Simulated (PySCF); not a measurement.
# Spectroscopy problems

Computational details: structure optimised with GFN2-xTB, σ from GIAO-PBE0/pcSseg-1, in PySCF 2.14 (one averaged value for each set of equivalent atoms, one computed conformer, no solvent, no relativistic terms).

Shifts are taken against calculated references (same method and geometry level): 1H (31.72 ppm) and 13C (186.93 ppm) vs TMS. Splittings of carbon signals by F and P are missing where no couplings were computed. Where no couplings were computed, multiplicities follow the n + 1 count of equivalent neighbours, and m marks all less simple cases (inequivalent or close neighbours, rings, F or P nearby). Shifts are as computed. Against solution values, carbons near 30 ppm lie about +3 ppm off and those near 130 ppm about +5 ppm. Of 1309 compounds with measured shifts, 239 miss one by over three times the rms of a fit or turn the order of signals round; such compounds aren't used in these exercises.

(1) C₆H₇FN₂Si. 1H NMR (400 MHz, computed): δ 7.60 (m, 1H), 5.50 (d, 2H), 2.63 (s, 3H), 2.16 (t, 1H). 13C{1H} NMR (computed): δ 159.9 (C), 135.6 (CH), 134.4 (C), 106.5 (CH), 85.6 (C), 10.3 (CH3). Identify the compound.

(2) C₅H₈O₂. 1H NMR (300 MHz, computed): δ 3.87 (s, 3H), 1.62 (m, 1H), 0.96 (m, 2H), 0.79 (m, 2H). 13C{1H} NMR (computed): δ 182.9, 54.1, 15.5, 11.1. Identify the compound.

## Answers

(1) `C#C[SiH2]n1ncc(F)c1C`. Rings plus π bonds: 5 (1 ring in the answer). 6 carbon signals for 6 carbons: no two carbons are equivalent. Carbon types of the structure: 3 × C, 2 × CH, 1 × CH3, leaving 2 H on heteroatoms. δC 159.9: aromatic carbon bearing fluorine; an ipso carbon deshielded by its heteroatom. δC 135.6: aromatic CH next to a ring nitrogen. δC 106.5: terminal alkyne carbon. δC 85.6: alkyne carbon; the triple bond shields along its axis, which puts it between sp3 and sp2 carbons.

This is the structure that produced the data.

(2) `COC(=O)C1CC1`. The formula gives 2 degrees of unsaturation (1 ring in the answer). 4 carbon signals for 5 carbons: some carbons are equivalent by symmetry or fast rotation. Carbon types of the structure: 1 × C, 1 × CH, 2 × CH2, 1 × CH3, which accounts for all hydrogens. δC 182.9: ester carbonyl carbon; lone-pair donation from the attached heteroatom keeps it upfield of a ketone carbonyl. δC 54.1: methyl carbon bonded to O; pulled downfield by the heteroatom. δC 15.5, 11.1: three-membered-ring carbon; carbons of three-membered rings are unusually shielded. δH 3.87: hydrogen on a methyl carbon bonded to O; its carbon carries O, hence the downfield position.

The shifts were computed for this structure.

Of two timed runs behind this (PBE0/pcSseg-1 NMR shielding; inputs of 15 to 17 atoms), the shorter took 40 s of wall time and the longer 73 s, on one thread of Arm Neoverse N1 (where recorded). Some hosts were shared, so the times are rough.
